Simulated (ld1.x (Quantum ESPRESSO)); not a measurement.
# Pseudopotential generation for Am (Z = 95): ultrasoft, revPBE, fully relativistic.

- Element: Am (Z = 95)
- Generator: ld1.x (Quantum ESPRESSO) 7.5
- Type: ultrasoft
- Functional: revPBE
- Relativity: fully relativistic
- Frozen core: [Xe] 4f14 5d10
- Valence charge: 17
- Reference configuration: 5f7 6s2 6p6 6d0 7s0.5 7p0 (charge +1.5)
- Partial waves: 6s (bound): rcut 1.75, rcutus 2.05 bohr; 7s (bound): rcut 1.75, rcutus 2.05 bohr; 6p (bound): rcut 2.20, rcutus 2.45 bohr; 7p (bound, empty): rcut 2.20, rcutus 2.45 bohr; 6d (bound, empty): rcut 3.50, rcutus 4.05 bohr; 6d channel at 3.45 Ry: rcut 3.50, rcutus 4.05 bohr; 5f (bound): rcut 1.45, rcutus 1.70 bohr; 5f channel at -0.25 Ry: rcut 1.45, rcutus 1.70 bohr
- Local potential: all-electron potential smoothed inside 2.25 bohr (lloc = -2)
- Core correction: none
- Augmentation charge: PSQ, inside the norm-conserving radii

Open shells are filled in proportion to 2j + 1 (rel_dist='average').

All-electron outer shells of the reference configuration (revPBE, scalar-relativistic, ld1.x):

```csv
shell,level (eV),outermost node (bohr),outermost maximum (bohr)
5p,-242.43,0.39,0.67
5d,-120.86,0.41,0.75
6s,-60.65,0.73,1.26
6p,-32.68,0.83,1.52
5f,-12.26,0.41,0.96
7s,-11.71,1.65,3.19
6d,-9.74,1.00,2.27
7p,-7.37,2.09,4.30
```

(1) Does the generator finish with these settings?

## Answers

(1) No. ld1.x (Quantum ESPRESSO) 7.5 stopped with "find_q: problem finding q": no Bessel wave vectors were found that match the logarithmic derivative at the chosen radius.

Time and hardware: the run behind this lasted 0.98 s of wall time on one thread (processor not recorded).
